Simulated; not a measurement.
The protactinium ion Pa14+, configuration [Xe] 4f14 5d9.

Method: scalar-relativistic Kohn-Sham, LB94 model potential, spin-polarised, spherical densities, finite nucleus; open shells are filled with parallel spins first (spin-orbit coupling, left out, can overturn this in heavy ions); Fermi nuclear charge, rms radius 5.6995 fm; computed with a radial shooting solver on a logarithmic mesh with Libxc functionals.

Energy parts (eV):
kinetic: 865678.02
electron-nucleus: -1849262.12
Hartree: 257498.78
(The LB94 potential has no energy functional, so no total or exchange-correlation energy is given.)

Orbitals (lengths in bohr, moments of r in powers of bohr):
orbital	occ.	eigenvalue (eV)	<1/r>
1s down	1	-113482.3	120.4
1s up	1	-113482.3	120.4
2s up	1	-21352.58	28.37
2s down	1	-21352.51	28.37
2p up	3	-17863.12	23.86
2p down	3	-17863.07	23.86
3s up	1	-5560.771	10.46
3s down	1	-5560.690	10.46
3p up	3	-4588.951	9.196
3p down	3	-4588.871	9.196
3d up	5	-3727.753	8.548
3d down	5	-3727.609	8.548
4s up	1	-1586.789	4.555
4s down	1	-1586.596	4.554
4p up	3	-1269.890	4.021
4p down	3	-1269.746	4.020
4d up	5	-944.2729	3.640
4d down	5	-944.1631	3.639
4f up	7	-597.3598	3.307
4f down	7	-597.2839	3.307
5s up	1	-531.1330	2.083
5s down	1	-531.0162	2.085
5p up	3	-430.8055	1.808
5p down	3	-430.5015	1.810
5d up	5	-322.8427	1.533
5d down	4	-322.3748	1.535

The highest occupied level is 5d down at -322.37 eV. For comparison, the ionisation energy in NIST's Atomic Spectra Database is 316 eV (theoretical). In exact Kohn-Sham theory the highest level is minus the ionisation energy, but local and semilocal functionals leave it too shallow, through self-interaction and a potential that decays too fast; potentials with the right tail come closer. The spin density at the nucleus is -11.80 e/bohr^3 (1s 0.42, 2s -4.65, 3s 4.77, 4s 4.49, 5s -16.83). The density falls to 0.001 e/bohr^3 at r = 2.03 bohr.

Run time: the run behind this needed 0.27 s on one thread (processor not recorded).
